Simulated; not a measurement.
Values are calculated unless marked as measured or tabulated.
Species: Dy2+. Configuration: [Xe] 4f10. Level of theory: scalar-relativistic Kohn-Sham, LDA (Slater exchange, Perdew-Wang correlation), spin-polarised, spherical densities, finite nucleus; open shells are filled with parallel spins first (spin-orbit coupling, left out, can overturn this in heavy ions); Fermi nuclear charge, rms radius 5.2218 fm (a radial shooting solver on a logarithmic mesh with Libxc functionals).

Local quantities along the radius. ELF = 1/(1 + alpha^2) is the electron localisation function; alpha = (tau - tau_W)/tau_unif compares the Pauli kinetic energy density with that of the uniform gas (summed over spins); -r V(r) is the screened charge that the Kohn-Sham potential of spin up presents (atomic units); 4 pi r^2 rho is in e/bohr; r v_xc is r times the local exchange-correlation potential of spin up (hartree bohr). tau is taken from the large components.

r (bohr)    ELF    alpha  -r V(r)  4 pi r^2 rho    r v_xc
0.001005  0.999  0.02388    65.62         4.713  -0.07134
0.001151  0.999  0.02422    65.56         5.868  -0.08031
0.00133   0.999  0.02474    65.50         7.378  -0.09095
0.001524  0.999  0.02542    65.42         9.127   -0.1022
0.001759  0.999  0.02638    65.33         11.39   -0.1154
0.002016  0.999  0.02756    65.23         13.97   -0.1293
0.002328  0.999  0.02916    65.11         17.25   -0.1455
0.002667  0.999  0.03108    64.98         20.93   -0.1624
0.00308   0.999  0.03368    64.82         25.50   -0.1820
0.003529  0.999  0.03682    64.64         30.50   -0.2022
0.004076  0.998  0.04109    64.43         36.51   -0.2253
0.004669  0.998  0.04635    64.20         42.83   -0.2486
0.00535   0.997  0.05323    63.95         49.68   -0.2734
0.006178  0.996  0.06300    63.64         57.32   -0.3009
0.007078  0.994  0.07558    63.30         64.63   -0.3277
0.008175  0.991  0.09417    62.90         72.07   -0.3566
0.009365  0.986   0.1192    62.47         78.36   -0.3838
0.01082   0.976   0.1579    61.96         83.71   -0.4118
0.01239   0.957   0.2125    61.42         87.06   -0.4367
0.01431   0.917   0.3002    60.78         88.48   -0.4608
0.0164    0.846   0.4259    60.10         87.76   -0.4811
0.01894   0.720   0.6230    59.30         85.21   -0.5001
0.02169   0.565   0.8766    58.47         81.98   -0.5169
0.02505   0.418    1.180    57.48         79.07   -0.5362
0.0287    0.340    1.393    56.45         78.31   -0.5596
0.03289   0.333    1.414    55.33         80.74   -0.5919
0.03798   0.402    1.220    54.02         87.36   -0.6378
0.04351   0.519   0.9621    52.67         96.67   -0.6906
0.05025   0.647   0.7388    51.11         107.4   -0.7509
0.05757   0.724   0.6179    49.52         115.3   -0.8049
0.06649   0.742   0.5895    47.70         117.8   -0.8514
0.07617   0.693   0.6657    45.87         113.6   -0.8810
0.08797   0.563   0.8810    43.80         103.9   -0.8984
0.1008    0.415    1.187    41.74         94.19   -0.9112
0.1164    0.340    1.393    39.45         88.95   -0.9395
0.1334    0.392    1.245    37.19         91.38   -0.9933
0.1528    0.537   0.9277    34.86         98.70    -1.068
0.1764    0.683   0.6813    32.33         104.6    -1.144
0.2022    0.739   0.5944    29.92         101.3    -1.188
0.2335    0.689   0.6724    27.37         86.50    -1.188
0.2675    0.499    1.002    24.98         67.15    -1.151
0.3089    0.272    1.637    22.46         50.98    -1.114
0.3539    0.251    1.727    20.11         45.90    -1.137
0.4087    0.447    1.113    17.67         49.58    -1.229
0.4683    0.650   0.7336    15.43         54.29    -1.328
0.5408    0.720   0.6228    13.20         53.39    -1.391
0.6196    0.682   0.6829    11.29         45.76    -1.393
0.7155    0.554   0.8978    9.514         34.32    -1.343
0.8198    0.405    1.213    8.078         24.70    -1.274
0.9392    0.328    1.430    6.857         18.24    -1.218
1.085     0.370    1.304    5.781         14.33    -1.185
1.243     0.486    1.028    4.948         11.87    -1.167
1.435     0.588   0.8379    4.242         9.362    -1.135
1.644     0.607   0.8053    3.725         6.842    -1.077
1.899     0.538   0.9273    3.315         4.334   -0.9825
2.176     0.392    1.245    3.026         2.469   -0.8676
2.512     0.200    1.997    2.793         1.171   -0.7289
2.879     0.070    3.635    2.617        0.4978   -0.5930
3.324     0.015    8.067    2.463        0.1707   -0.4551
3.809     0.003    19.75    2.341       0.05326   -0.3391
4.399     0.000    56.72    2.238       0.01336   -0.2372
5.039     0.000    159.6    2.163      0.003198   -0.1624

On this mesh the ELF has minima near r = 0.033, 0.12, 0.35, 0.94 bohr, which separate the shells, and maxima near 0.066 (0.74), 0.20 (0.74), 0.54 (0.72), 1.6 (0.61).

Timing: the run behind this took 0.32 s (wall time) on one thread of Arm Neoverse N1. The host was shared with other jobs.
